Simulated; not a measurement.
`CC#C[O][GeH3]` and `CC#COC=S` differ in one atom or group.

PBE0-D4/def2-TZVP geometries, multiplicity 1. Each molecule was computed in one conformer, which needn't be the lowest.

Scalar relativity is left out up to krypton.

```csv
property,`CC#C[O][GeH3]`
HOMO–LUMO gap (ωB97M-V/def2-TZVPP) / eV,10.21
HOMO–LUMO gap (PBE0/def2-TZVPP) / eV,6.14
size of the dipole moment (ωB97M-V/def2-TZVPP) / D,2.13
HOMO energy (PBE0/def2-TZVPP) / eV,-6.45
LUMO energy (ωB97M-V/def2-TZVPP) / eV,1.53
LUMO energy (B3LYP/def2-TZVPP) / eV,-0.57
```

**Question.** What does the change do to each property? (Best estimate.)

**Answer.** Computed: 
```json
{"property": "HOMO–LUMO gap (ωB97M-V/def2-TZVPP) / eV", "`CC#COC=S`": "9.42", "shift": "-0.79"}
{"property": "HOMO–LUMO gap (PBE0/def2-TZVPP) / eV", "`CC#COC=S`": "5.02", "shift": "-1.12"}
{"property": "size of the dipole moment (ωB97M-V/def2-TZVPP) / D", "`CC#COC=S`": "3.08", "shift": "0.95"}
{"property": "HOMO energy (PBE0/def2-TZVPP) / eV", "`CC#COC=S`": "-7.14", "shift": "-0.69"}
{"property": "LUMO energy (ωB97M-V/def2-TZVPP) / eV", "`CC#COC=S`": "0.04", "shift": "-1.49"}
{"property": "LUMO energy (B3LYP/def2-TZVPP) / eV", "`CC#COC=S`": "-2.32", "shift": "-1.75"}
```

With PBE0 the HOMO falls by 0.69 eV and the LUMO falls by 1.81 eV, so the gap narrows by about 1.12 eV. PBE moves the HOMO by -0.65 eV and ωB97M-V by -0.69 eV. Dipoles are sizes alone; their direction can turn.

B3LYP here is the variant with VWN-RPA as its local correlation; programs differ in this.

Positive LUMOs are unbound, so they and the gaps depend on the basis.

Wall-clock times of runs on species here (10 to 11 atoms): PBE0-D4/def2-TZVPP single point (2 runs), 2.7 to 3.3 s each; wB97M-V/def2-TZVPP single point (2 runs), 11 to 13 s each; PBE0-D4/def2-TZVP relaxation (2 runs), 26 to 35 s each. They ran on 4 threads of Arm Neoverse V1. The hosts were shared, so the times are rough. The program was a development build.
